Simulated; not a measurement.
Species: Ac+. Configuration: [Rn] 7s2 (the NIST ground configuration). Calculated with a radial shooting solver on a logarithmic mesh with Libxc functionals: scalar-relativistic Kohn-Sham, PBE, spin-polarised, spherical densities, point nucleus.

Unscreened Slater integrals over Kohn-Sham orbitals (cm^-1). They are taken over the spin-up orbitals. Empty in this configuration: 6d.

integral    value
F0(7s,7s)   50218
F0(7s,6p)   60907
G1(7s,6p)  6357.7
F0(7s,6s)   62433
G0(7s,6s)  2762.2
F0(7s,5d)   65077
G2(7s,5d)  2507.4
F0(7s,6d)   55077
G2(7s,6d)   21527
F0(6p,6p)  100990
F2(6p,6p)   55267
F0(6p,6s)  110150
G1(6p,6s)   68987
F0(6p,5d)  123200
F2(6p,5d)   41165
G1(6p,5d)   12857
G3(6p,5d)   12054
F0(6p,6d)   75540
F2(6p,6d)   34518
G1(6p,6d)   35980
G3(6p,6d)   22578
F0(6s,6s)  123690
F0(6s,5d)  145510
G2(6s,5d)   26302
F0(6s,6d)   78500
G2(6s,6d)   16922
F0(5d,5d)  205480
F2(5d,5d)  108990
F4(5d,5d)   74014
F0(5d,6d)   82623
F2(5d,6d)   16936
F4(5d,6d)  7029.1
G0(5d,6d)  3024.5
G2(5d,6d)  3932.8
G4(5d,6d)  3344.5
F0(6d,6d)   63826
F2(6d,6d)   33627
F4(6d,6d)   22294

Timing: the calculation behind this took 0.32 s on one thread (processor not recorded).
